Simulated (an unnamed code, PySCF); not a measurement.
Here is a job for the unnamed code.
Unnamed-code input:
```yaml
crystal:
  periodic: [false, false, false]
  atoms:
    - {symbol: Ge, position_ang: [-0.00000000, -0.00000000, -0.04941072]}
    - {symbol: H, position_ang: [0.00000000, 0.00000000, 1.58114315]}
basis:
  gaussian:
    orbitals: def2-SVPD
hamiltonian:
  xc: r2scan
total_charge: 1
accuracy: high
```

Question: Convert this to an input for PySCF.

Answer: Several could match; the one computed here: 
```python
from pyscf import gto, scf, dft

mol = gto.M(
    atom='''
Ge   -0.00000000   -0.00000000   -0.04941072
H     0.00000000    0.00000000    1.58114315
''',
    basis='def2-svpd',
    charge=1,
    verbose=4,
)

mf = dft.RKS(mol)
mf.xc = 'r2scan'
mf.grids.atom_grid = (99, 590)
mf.grids.prune = None
mf.kernel()
```

Both were run: the unnamed code gave -2076.962246 Eh and PySCF -2076.962272 Eh, 0.026 mEh apart.
